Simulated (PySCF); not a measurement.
This PySCF input asks for the NMR shieldings of SMILES CC#[N+][B@-](C)(Br)C#N, C$_{4}$H$_{6}$BBrN$_{2}$; the geometry comes from GFN2-xTB.

```python
import basis_set_exchange as bse
import numpy as np
from pyscf import gto, dft
from pyscf.prop import nmr

atoms = """
C     1.389571    0.375315   -2.476526
C     0.683690    0.277551   -1.249530
N     0.104249    0.202345   -0.260038
B    -0.769565    0.198056    0.946213
C    -0.908118   -1.310070    1.521902
Br   -2.527966    0.924470    0.218693
C    -0.142799    1.202667    1.951705
N     0.303343    1.944425    2.702904
H     2.059818    1.235211   -2.444738
H     0.676040    0.505510   -3.291748
H     1.971461   -0.531256   -2.645975
H    -1.573381   -1.328820    2.382883
H    -1.320303   -1.988995    0.776647
H     0.053282   -1.706881    1.845442
"""
names = dict.fromkeys(["C", "N", "B", "Br", "H"], "pcSseg-1")
basis = {el: gto.basis.parse(bse.get_basis(n, elements=[el], fmt="nwchem")) for el, n in names.items()}
mol = gto.M(atom=atoms, basis=basis, charge=0, verbose=0)
mf = dft.RKS(mol, xc="PBE0")
mf.grids.level = 2
mf.grids.alignment = dft.numint.BLKSIZE   # the property module wants whole blocks of grid points
mf.conv_tol = 1e-9
mf.kernel()

calc = nmr.RKS(mf)   # GIAO
C = mf.mo_coeff
Co = C[:, mf.mo_occ > 0]
resp = mf.gen_response(singlet=True, hermi=2)
def vind(x):   # induced exchange potential for any number of trial vectors
    d = np.einsum("pi,xij,qj->xpq", C, 2 * x.reshape(-1, C.shape[1], Co.shape[1]), Co, optimize=True)
    return np.einsum("xpq,pi,qj->xij", resp(d - d.transpose(0, 2, 1)), C, Co, optimize=True).ravel()
mo1, _ = nmr.rhf.solve_mo1(calc, with_cphf=vind)
sigma = calc.kernel(mo1)
for i, s in enumerate(sigma):   # ppm
    print("%2d %-2s %9.2f" % (i, mol.atom_pure_symbol(i), np.trace(s) / 3))
```

Task: What does it print?

Result: 
```
 0 C     185.63
 1 C      61.21
 2 N      46.50
 3 B     122.27
 4 C     174.31
 5 Br   2421.34
 6 C      56.35
 7 N     -68.19
 8 H      29.06
 9 H      29.10
10 H      29.22
11 H      30.93
12 H      31.44
13 H      31.44
```

These numbers come from an equivalent density-fitted implementation of the same equations, which agrees with the script to about 0.01 ppm for H and up to a few tenths of a ppm for heavy atoms, so last digits may differ.

Relativistic effects, spin–orbit coupling among them, are left out; they matter for Br and for the light atoms bonded to it.

Size and cost of the density-fitted run: 190 basis functions, 33 s wall time on 1 thread of an Arm Neoverse V1, shared host; peak memory 0.79 GiB.
